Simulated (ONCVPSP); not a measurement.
**Scattering properties, ONCV potential for chromium (Cr)**

ONCVPSP 4.0.1 input, shortened (lines: element, Z, core and valence counts, functional; n l f; lmax; l rc ep ncon nbas qcut; lloc lpopt rc5 dvloc0; l nproj debl; icmod fcfact rcfact), PBEsol, scalar-relativistic:

```
  Cr 24.00    5    3  -116133      upf
    1    0    2.00
    2    0    2.00
    2    1    6.00
    3    0    2.00
    3    1    6.00
    3    2    5.00
    4    0    0.75
    4    1    0.25
    2
    0    2.95    0.00    4    8    2.30
    1    4.00    0.00    4    7    2.40
    2    2.15    0.00    3    8    8.30
    4    5    1.80    0.00
    0    1    3.60
    1    3    3.40
    2    3    3.30
    0    0.00    0.00
```

The phase is arctan(r·R′/R) of the radial function R(r), unwrapped; energies in Ha, scanned from -2 to 5 Ha. A pole is an energy at which the radial function vanishes at the test radius. The pseudo phase is shifted by a multiple of π to meet the all-electron one at the reference energy, and phase errors are pseudo minus all-electron; the curves can meet again beyond the range given. Levels narrower than the energy grid can be missing from the lists of poles. n/a: not evaluated, since a narrow level or a reset projector energy made the automatic matching unsafe.

Task: For each channel, where are the poles, and over which energies does the pseudopotential scatter like the atom?

Result:

```tsv
channel	radius (bohr)	reference energy (Ha)	poles, all-electron	poles, pseudo	unbroken range about the reference energy with phases within 0.05 rad	phase error 1 Ha above the reference energy (rad)
s	2.99	-0.16	0.52, 3.56	0.59, 3.29	n/a	n/a
p	4.06	-0.04	-1.66, 0.29, 1.77, 4.04	0.44, 3.62, 4.49	-0.1 to 0.2	+2.388
d	2.18	-0.12	0.10, 3.44	0.10, 3.44	the whole range	+0.007
```

Note: no bound ghost flagged; GHOST(+) flagged for s at 0.17 eV, p at 99.7 eV, p at 193.3 eV.

Phases in the p channel:

```csv
E (Ha),all-electron,pseudo
-1.98,1.425,-1.710
-1.80,1.416,-1.718
-1.62,-1.735,-1.727
-1.44,-1.748,-1.739
-1.26,-1.765,-1.753
-1.08,-1.786,-1.771
-0.90,-1.815,-1.796
-0.72,-1.859,-1.835
-0.54,-1.935,-1.903
-0.36,-2.105,-2.058
-0.18,-2.755,-2.692
0.00,-4.210,-4.206
0.18,-4.607,-4.566
0.36,-4.770,-4.683
0.54,-4.924,-4.745
0.72,-5.283,-4.788
0.90,-6.875,-4.826
1.08,-7.537,-4.863
1.26,-7.697,-4.905
1.44,-7.772,-4.959
1.62,-7.821,-5.037
1.80,-7.860,-5.167
1.98,-7.899,-5.431
2.16,-7.944,-6.053
2.34,-8.013,-6.904
2.52,-8.166,-7.331
2.70,-8.935,-7.519
2.88,-10.514,-7.620
3.06,-10.780,-7.684
3.24,-10.868,-7.732
3.42,-10.914,-7.774
3.60,-10.945,-7.837
3.78,-10.968,-10.629
3.96,-10.988,-10.902
4.14,-11.006,-10.943
4.32,-11.025,-10.970
4.50,-11.047,-10.998
4.68,-11.075,-11.033
4.86,-11.116,-11.096
```

The ONCVPSP run behind this took 5.3 s (wall time) on one thread (processor not recorded).
